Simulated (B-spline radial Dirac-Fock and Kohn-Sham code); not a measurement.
# Magnetic form factor of the 3d shell of Ds⁸⁸⁺

System: Ds⁸⁸⁺, configuration [Ar] 3d4 (predicted ground configuration).

Model: Dirac-Fock densities. Program: a radial finite-basis atomic code. ⟨j_K⟩ is the integral of the 3d radial density with the spherical Bessel function j_K(4πsr), s = sin θ/λ.

| s (Å⁻¹) | ⟨j0⟩ | ⟨j2⟩ | ⟨j4⟩ |
| --- | --- | --- | --- |
| 0 | 1.0000 | 0.0000 | 0.0000 |
| 0.08 | 0.9994 | 0.0002 | 0.0000 |
| 0.09 | 0.9993 | 0.0003 | 0.0000 |
| 0.11 | 0.9989 | 0.0004 | 0.0000 |
| 0.13 | 0.9984 | 0.0006 | 0.0000 |
| 0.15 | 0.9979 | 0.0008 | 0.0000 |
| 0.18 | 0.9970 | 0.0012 | 0.0000 |
| 0.21 | 0.9960 | 0.0016 | 0.0000 |
| 0.24 | 0.9947 | 0.0021 | 0.0000 |
| 0.29 | 0.9923 | 0.0031 | 0.0000 |
| 0.34 | 0.9894 | 0.0042 | 0.0000 |
| 0.39 | 0.9861 | 0.0055 | 0.0000 |
| 0.46 | 0.9808 | 0.0077 | 0.0000 |
| 0.54 | 0.9736 | 0.0105 | 0.0000 |
| 0.63 | 0.9642 | 0.0142 | 0.0001 |
| 0.74 | 0.9510 | 0.0194 | 0.0002 |
| 0.86 | 0.9344 | 0.0259 | 0.0003 |
| 1.01 | 0.9106 | 0.0350 | 0.0005 |
| 1.19 | 0.8781 | 0.0474 | 0.0010 |
| 1.39 | 0.8375 | 0.0626 | 0.0018 |

Radial moments of the shell: ⟨r²⟩ = 0.01246, ⟨r⁴⟩ = 0.0002599, ⟨r⁶⟩ = 8.157e-06 in powers of bohr.

Values without a named source are computed, but for edge energies of neutral atoms, which are taken from tables.
